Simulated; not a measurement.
BMe2(SiH3) (C2H9BSi). The state is a singlet with charge 0. Geometry PBE-D4/def2-SVP, basis def2-TZVP.

```xyz
13

B     0.053    0.170   -0.077
C     1.280    1.045    0.360
H     1.577    1.835   -0.361
H     2.171    0.474    0.691
H     0.923    1.575    1.279
C    -0.909    0.639   -1.227
H    -0.442    0.215   -2.152
H    -0.933    1.739   -1.382
H    -1.942    0.237   -1.201
Si   -0.338   -1.611    0.842
H    -1.667   -1.549    1.561
H     0.698   -2.051    1.848
H    -0.471   -2.718   -0.181
```

| run | HOMO (eV) | LUMO (eV) |
| --- | --- | --- |
| A | -6.39 | -2.23 |
| B | -7.10 | -1.68 |
| C | -10.49 | 2.24 |
| D | -9.95 | 0.84 |
| E | -7.62 | -1.36 |
| F | -7.45 | -1.54 |

B3LYP takes the VWN-RPA correlation.

Problem. The runs used B3LYP, HF, PBE0, r2SCANh, revPBE, ωB97X-V. Estimate which is which.

Solution. A revPBE (0 % exact exchange); B r2SCANh (10 % exact exchange); C HF (100 % exact exchange); D ωB97X-V (range-separated); E PBE0 (25 % exact exchange); F B3LYP (20 % exact exchange). Exact exchange lowers occupied and raises empty levels; among semilocal functionals meta-GGAs tend to open the gap a little, and such runs are hard to tell apart. The gap grows from 4.16 eV (revPBE) to 12.73 eV (HF).

Time and hardware: 6 timed runs behind this (inputs of 13 atoms) took 0.65 to 6 s of wall time each (median 1.5 s), on 4 threads of Arm Neoverse V2. Among them: wB97X-V/def2-TZVP single point, 6 s. Launch command: `dft run in.yaml --threads 4 --pin off --events-out ev --progress --plain --max-ram 3916MiB`. The hosts were shared, so the times are rough. The program was a development build.
